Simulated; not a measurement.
Input (wB97X/def2-TZVPD):

Input:
```yaml
crystal:
  periodic: [false, false, false]
  atoms:
    - {symbol: Se, position_ang: [-1.69319154, 0.06242990, -0.02419136]}
    - {symbol: C, position_ang: [-0.00077143, -0.22172457, 0.47130751]}
    - {symbol: Se, position_ang: [1.69332767, -0.02330204, -0.05898055]}
basis:
  gaussian:
    orbitals: def2-TZVPD
hamiltonian:
  xc: {name: wB97X}
total_charge: -1
magnetization: {spin_polarized: true, initial_magnetization: 1}
```

End of the output:

```
integrals: 0.11 GiB planned
1048 factors; their error is unknown
integrals: 0.14 GiB planned
205 factors; integrals over basis functions are off by at most 6.4e-5 eV
mean field: 1.41 GiB planned
mean field evaluation 1: about -131736.3799 eV, gradient 1.7e1 eV
mean field evaluation 2: about -131736.0279 eV, gradient 2.0e1 eV
mean field evaluation 4: about -131737.7483 eV, gradient 1.3e0 eV
mean field evaluation 8: about -131737.7780 eV, gradient 9.2e-2 eV
mean field evaluation 16: about -131738.1340 eV, gradient 2.0e-3 eV
mean field evaluation 32: about -131738.1340 eV, gradient 3.7e-5 eV
mean field -131738.13403350 eV, -4841.2871304166 hartree, gradient 3.7e-5 eV, S^2 0.762557; 2 other end points of the search recorded, 0 dependent functions left out
reference -131738.13399393 eV, -4841.2871289627 hartree; 38, 37 occupied and 113, 114 virtual orbitals, 1048 factors
Total energy: -131738.13399393 eV, -4841.2871289627 hartree
```
